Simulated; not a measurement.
Values are calculated unless marked as measured or tabulated.
Species: Cm11+. Configuration: [Xe] 4f14 5d10 5f3 6s1 6p2 6f1 (not the ground configuration).

Code: a radial shooting solver on a logarithmic mesh with Libxc functionals. Model: scalar-relativistic Kohn-Sham, SCAN, spin-polarised, spherical densities, finite nucleus; open shells are filled with parallel spins first (spin-orbit coupling, left out, can overturn this in heavy ions); meta-GGA in the generalised Kohn-Sham scheme; Fermi nuclear charge, rms radius 5.8153 fm.

Energy parts (hartree):
total: -31168.5434
kinetic: 37306.0934
electron-nucleus: -78905.9157
Hartree: 10935.7072
exchange-correlation: -504.4283

Orbitals (lengths in bohr, moments of r in powers of bohr; <r^-3> diverges for s and p1/2; r(90%) holds 90 % of the orbital's charge):
| orbital | occ. | eigenvalue (hartree) | <r> | <r^2> | <r^-3> | r(90%) |
|---|---|---|---|---|---|---|
| 1s up | 1 | -4741.565 | 0.01280 | 0.0002317 | - | 0.0238 |
| 1s down | 1 | -4741.554 | 0.01280 | 0.0002317 | - | 0.0238 |
| 2s up | 1 | -908.3917 | 0.05369 | 0.003438 | - | 0.0841 |
| 2s down | 1 | -908.3831 | 0.05369 | 0.003438 | - | 0.0841 |
| 2p up | 3 | -744.4163 | 0.05064 | 0.003148 | 57080 | 0.0829 |
| 2p down | 3 | -744.4059 | 0.05064 | 0.003148 | 57080 | 0.0829 |
| 3s up | 1 | -238.3318 | 0.1386 | 0.02201 | - | 0.204 |
| 3s down | 1 | -238.3060 | 0.1386 | 0.02201 | - | 0.204 |
| 3p up | 3 | -193.1039 | 0.1438 | 0.02403 | 14090 | 0.215 |
| 3p down | 3 | -193.0746 | 0.1438 | 0.02403 | 14090 | 0.215 |
| 3d up | 5 | -156.2192 | 0.1312 | 0.02012 | 1500 | 0.203 |
| 3d down | 5 | -156.1908 | 0.1312 | 0.02011 | 1500 | 0.203 |
| 4s up | 1 | -67.66895 | 0.2986 | 0.1006 | - | 0.427 |
| 4s down | 1 | -67.64574 | 0.2987 | 0.1006 | - | 0.427 |
| 4p up | 3 | -52.86030 | 0.3232 | 0.1185 | 3797 | 0.466 |
| 4p down | 3 | -52.83905 | 0.3232 | 0.1185 | 3795 | 0.466 |
| 4d up | 5 | -38.76048 | 0.3347 | 0.1288 | 372.6 | 0.494 |
| 4d down | 5 | -38.73192 | 0.3346 | 0.1287 | 372.6 | 0.494 |
| 4f up | 7 | -24.20866 | 0.3270 | 0.1246 | 84.73 | 0.504 |
| 4f down | 7 | -24.16608 | 0.3268 | 0.1244 | 84.79 | 0.503 |
| 5s up | 1 | -20.57543 | 0.6110 | 0.4166 | - | 0.859 |
| 5s down | 1 | -20.50992 | 0.6115 | 0.4173 | - | 0.860 |
| 5p up | 3 | -15.86499 | 0.6850 | 0.5254 | 956.4 | 0.969 |
| 5p down | 3 | -15.78925 | 0.6841 | 0.5237 | 957.7 | 0.968 |
| 5d up | 5 | -11.05343 | 0.7824 | 0.6911 | 81.18 | 1.13 |
| 5d down | 5 | -10.92567 | 0.7763 | 0.6798 | 82.56 | 1.12 |
| 5f up | 3 | -6.46940 | 0.9790 | 1.098 | 12.53 | 1.46 |
| 6s up | 1 | -8.00979 | 1.215 | 1.632 | - | 1.69 |
| 6p up | 2 | -6.54346 | 1.377 | 2.098 | 248.4 | 1.91 |
| 6f up | 1 | -3.38922 | 2.069 | 4.820 | 3.826 | 2.94 |

The highest occupied level is 6f up at -92.225 eV. The spin density at the nucleus is 2910 e/bohr^3 (1s 4, 2s 1, 3s -5, 4s 35, 5s 16, 6s 2859). The electron density at the nucleus is 9.645e+06 e/bohr^3 (large components only). The density falls to 0.001 e/bohr^3 at r = 3.23 bohr. Spin moment in Bohr magnetons: 7. Summed over all electrons, <r^2> = 29.14 bohr^2, which gives a Langevin (diamagnetic) susceptibility term of -23.1 x 10^-6 cm^3/mol.

Empty levels of this run are not shown, since the potential may be unsettled where no density lies.

The calculation behind this took 0.26 s on one thread (processor not recorded).
